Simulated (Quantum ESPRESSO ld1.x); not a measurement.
All-electron atom: Fm27+ in [Xe] 4f14 5d5.

Method: Dirac Kohn-Sham, PBEsol, spin-unpolarised, spherical densities, point nucleus; open shells are shared between the two j in proportion to 2j + 1; computed with ld1.x of Quantum ESPRESSO 7.5.

Energy parts (hartree):
| part | energy |
|---|---|
| total | -34626.91 |
| kinetic | 44990.58 |
| electron-nucleus | -89798.98 |
| Hartree | 10704.65 |
| exchange-correlation | -523.15 |

Orbitals (lengths in bohr, moments of r in powers of bohr; r(90%) holds 90 % of the orbital's charge):
orbital  occ.  eigenvalue (hartree)  r(90%)       <r^4>  <1/r>      <r>  small-component weight
1s1/2       2              -5264.67  0.0224   1.231e-07  144.9  0.01197                1.56e-01
2s1/2       2              -1037.56  0.0787  0.00001596  37.35  0.04937                3.74e-02
2p1/2       2              -1003.41  0.0677   8.897e-06  37.15  0.03949                3.75e-02
2p3/2       4              -788.296  0.0828  0.00001968  25.12  0.05089                3.05e-02
3s1/2       2              -288.388   0.191   0.0005663  13.41   0.1291                1.30e-02
3p1/2       2              -273.009   0.184   0.0004733  13.28   0.1207                1.29e-02
3p3/2       4              -222.281   0.212   0.0008405  10.08   0.1411                1.09e-02
3d3/2       4              -199.025   0.188   0.0005195  9.984   0.1210                1.08e-02
3d5/2       6              -189.290   0.196   0.0006080  9.403   0.1268                1.03e-02
4s1/2       2              -95.8297   0.398     0.01087  5.772   0.2777                4.91e-03
4p1/2       2              -88.7590   0.398     0.01082  5.650   0.2747                4.80e-03
4p3/2       4              -74.8310   0.451     0.01785  4.555   0.3129                4.01e-03
4d3/2       4              -63.9323   0.451     0.01760  4.389   0.3058                3.80e-03
4d5/2       6              -61.4458   0.466     0.02003  4.185   0.3165                3.62e-03
4f5/2       6              -47.1295   0.455     0.01779  3.959   0.2973                3.29e-03
4f7/2       8              -46.4282   0.462     0.01888  3.883   0.3023                3.21e-03
5s1/2       2              -40.6267   0.763      0.1500  2.733   0.5451                1.86e-03
5p1/2       2              -37.6042   0.783      0.1657  2.636   0.5564                1.78e-03
5p3/2       4              -33.4752   0.867      0.2504  2.248   0.6188                1.53e-03
5d3/2       2              -28.9154   0.916      0.3073  2.101   0.6460                1.38e-03
5d5/2       3              -28.2045   0.939      0.3389  2.031   0.6626                1.33e-03
6s1/2       0              -22.2327    1.30       1.291  1.534   0.9432                8.85e-04
6p1/2       0              -20.8510    1.34       1.472  1.479   0.9723                8.45e-04
6p3/2       0              -19.1810    1.45       2.033  1.316    1.056                7.58e-04

The highest occupied level is 5d5/2 at -767.48 eV. Summed over all electrons, <r^2> = 9.227 bohr^2, which gives a Langevin (diamagnetic) susceptibility term of -7.31 x 10^-6 cm^3/mol.

Cost: the calculation behind this took 0.79 s of wall time on one thread (processor not recorded).
